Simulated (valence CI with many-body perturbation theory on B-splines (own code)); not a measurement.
Lv¹¹⁰⁺: E2, M1, M2 decay

Method: valence CI with perturbative core correlation (CI+MBPT): four valence electrons over a frozen Dirac-Fock core [He], radial functions for each j: 11 s, 11 p, 10 d, 8 f, 5 g, 2 h, with the one-electron correlation potential Σ1, the two-electron term Σ2, the three-electron term Σ3, Breit, model QED; selected CI, second order for the rest, scaled by the run's own slope (own B-spline code, finite nucleus).

The last digits are not significant, and no measured levels were compared; by estimate large intervals hold to a few tenths of a per cent, small ones and those within an open d or f shell to about a per cent. Among the levels kept, up to 1700 cm⁻¹ of a level comes from second order outside the variational space, and about a tenth of that is noise between levels of different J, which matters for small intervals. The start configuration was taken from a lighter ion of the sequence.

Lines 1 to 32 of 32 in falling wavelength, among levels below 47380 eV, chosen from the decays that carry over 1 % of a level's rate. Wavelengths and rates use the calculated energies. Electric multipoles are in the length gauge with retardation, E1 and E2 with the static RPA response of the core. M1 uses the relativistic operator with retardation. Weak lines are less certain than strong ones. Lines between different terms over intervals too small for the method are left out, as are lines whose strength nearly cancels. The highest levels of a list are the least certain.

Levels are named by their leading jj configuration (3d3/2^4 stands for four electrons in 3d with j = 3/2), which in mixed levels can hold well under half, so a name can repeat and another be missing. Letters in brackets count levels of one name in rising energy.

| λ vac (Å) | Upper | Lower | Type | A (s⁻¹) | Branch % |
| --- | --- | --- | --- | --- | --- |
| 0.9010 | (2s 2p1/2 2p3/2^2) J=2 [a] | (2s 2p1/2^2 2p3/2) J=2 | M1 | 1.47e+13 | 2.9 |
| 0.9009 | (2s^2 2p1/2 2p3/2) J=1 | (2s^2 2p1/2^2) J=0 | M1 | 1.26e+13 | 100.0 |
| 0.9005 | (2s^2 2p1/2 2p3/2) J=2 | (2s^2 2p1/2^2) J=0 | E2 | 5.53e+11 | 100.0 |
| 0.8901 | (2s^2 2p3/2^2) J=2 | (2s^2 2p1/2 2p3/2) J=2 | M1 | 9.63e+12 | 18.4 |
| 0.8901 | (2s^2 2p3/2^2) J=2 | (2s^2 2p1/2 2p3/2) J=2 | E2 | 1.01e+12 | 1.9 |
| 0.8897 | (2s^2 2p3/2^2) J=2 | (2s^2 2p1/2 2p3/2) J=1 | M1 | 9.56e+12 | 18.2 |
| 0.8819 | (2s^2 2p3/2^2) J=0 | (2s^2 2p1/2 2p3/2) J=2 | E2 | 1.49e+12 | 2.8 |
| 0.8816 | (2s^2 2p3/2^2) J=0 | (2s^2 2p1/2 2p3/2) J=1 | M1 | 1.96e+13 | 36.4 |
| 0.8802 | (2s 2p3/2^3) J=2 | (2s 2p1/2 2p3/2^2) J=2 [a] | M1 | 1.53e+13 | 1.0 |
| 0.8700 | (2s 2p1/2^2 2p3/2) J=2 | (2s^2 2p1/2^2) J=0 | M2 | 1.62e+11 | 82.1 |
| 0.6117 | (2s 2p1/2^2 3p1/2) J=0 | (2s 2p1/2^2 2p3/2) J=1 | M1 | 7.61e+12 | 13.5 |
| 0.6069 | (2s^2 2p1/2 3p1/2) J=1 | (2s^2 2p1/2 2p3/2) J=2 | E2 | 1.62e+13 | 37.3 |
| 0.6069 | (2s^2 2p1/2 3p1/2) J=1 | (2s^2 2p1/2 2p3/2) J=2 | M1 | 6.49e+12 | 15.0 |
| 0.6067 | (2s^2 2p1/2 3p1/2) J=1 | (2s^2 2p1/2 2p3/2) J=1 | E2 | 1.62e+13 | 37.3 |
| 0.6067 | (2s^2 2p1/2 3p1/2) J=1 | (2s^2 2p1/2 2p3/2) J=1 | M1 | 1.30e+12 | 3.0 |
| 0.6064 | (2s 2p1/2^2 3p1/2) J=0 | (2s 2p1/2^2 2p3/2) J=2 | E2 | 3.24e+13 | 57.6 |
| 0.6029 | (2s^2 2p1/2 3p1/2) J=0 | (2s^2 2p1/2 2p3/2) J=2 | E2 | 3.19e+13 | 23.0 |
| 0.6027 | (2s^2 2p1/2 3p1/2) J=0 | (2s^2 2p1/2 2p3/2) J=1 | M1 | 7.41e+12 | 5.3 |
| 0.5091 | (2s 2p1/2^2 3p3/2) J=2 | (2s 2p1/2^2 2p3/2) J=1 | E2 | 6.62e+12 | 2.4 |
| 0.5054 | (2s 2p1/2^2 3p3/2) J=2 | (2s 2p1/2^2 2p3/2) J=2 | E2 | 1.59e+13 | 5.8 |
| 0.5051 | (2s^2 2p1/2 3p3/2) J=2 | (2s^2 2p1/2 2p3/2) J=2 | E2 | 1.59e+13 | 5.6 |
| 0.5050 | (2s^2 2p1/2 3p3/2) J=1 | (2s^2 2p1/2 2p3/2) J=2 | E2 | 1.14e+13 | 4.2 |
| 0.5049 | (2s^2 2p1/2 3p3/2) J=2 | (2s^2 2p1/2 2p3/2) J=1 | E2 | 6.86e+12 | 2.4 |
| 0.5049 | (2s^2 2p1/2 3p3/2) J=1 | (2s^2 2p1/2 2p3/2) J=1 | E2 | 1.15e+13 | 4.2 |
| 0.3720 | (2s^2 2p1/2 4p3/2) J=1 | (2s^2 2p1/2 2p3/2) J=2 | E2 | 4.47e+12 | 1.7 |
| 0.3719 | (2s^2 2p1/2 4p3/2) J=2 | (2s^2 2p1/2 2p3/2) J=2 | E2 | 6.25e+12 | 2.4 |
| 0.3719 | (2s^2 2p1/2 4p3/2) J=1 | (2s^2 2p1/2 2p3/2) J=1 | E2 | 4.36e+12 | 1.7 |
| 0.3236 | (2s^2 2p1/2 3p3/2) J=2 | (2s^2 2p1/2^2) J=0 | E2 | 2.22e+13 | 7.7 |
| 0.3235 | (2s^2 2p1/2 3p3/2) J=1 | (2s^2 2p1/2^2) J=0 | M1 | 8.34e+12 | 3.0 |
| 0.3188 | (2s 2p1/2^2 3d3/2) J=2 | (2s^2 2p1/2^2) J=0 | E2 | 2.18e+14 | 10.6 |
| 0.3123 | (2s 2p1/2^2 3d5/2) J=2 | (2s^2 2p1/2^2) J=0 | E2 | 3.45e+14 | 3.4 |
| 0.2632 | (2s^2 2p1/2 4p3/2) J=2 | (2s^2 2p1/2^2) J=0 | E2 | 1.08e+13 | 4.1 |

Cost: the calculation behind this took 72 s of wall time on one thread of Intel Xeon 6975P-C (Granite Rapids). The host was shared with other jobs.
